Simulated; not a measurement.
Ba+, 55 electrons, occupied as [Xe] 6s1 (the NIST ground configuration). Calculated with a radial shooting solver on a logarithmic mesh with Libxc functionals: scalar-relativistic Kohn-Sham, PBE, spin-polarised, spherical densities, point nucleus; open shells are filled with parallel spins first (spin-orbit coupling, left out, can overturn this in heavy ions).

Radial electron density D(r) = 4 pi r^2 rho(r):

```
   r/bohr * D(r) (the largest magnitude, 94, reaches the edge; | marks zero)
 0.003038 |        *
 0.004117 |            *
 0.005625 |                   *
 0.007623 |                          *
  0.01033 |                                  *
    0.014 |                                        *
  0.01913 |                                          *
  0.02592 |                                       *
  0.03513 |                                     *
  0.04762 |                                         *
  0.06505 |                                                    *
  0.08816 |                                                      *
   0.1195 |                                            *
   0.1619 |                                        *
   0.2212 |                                               *
   0.2998 |                                    *
   0.4063 |                 *
   0.5507 |                 *
   0.7523 |                *
     1.02 |       *
    1.382 |    *
    1.873 |  *
    2.559 |*
    3.467 *
    4.699 *
    6.369 *
    8.701 *
    11.79 *
```

D(r) has 4 maxima, at r = 0.0178, 0.0788, 0.225, 0.626 bohr, and minima at 0.0346, 0.148, 0.462 bohr, inside which lie 1.97, 11.20, 28.97 electrons.

Timing: the calculation behind this took 0.23 s on one thread of Arm Neoverse V2. The host was shared with other jobs.
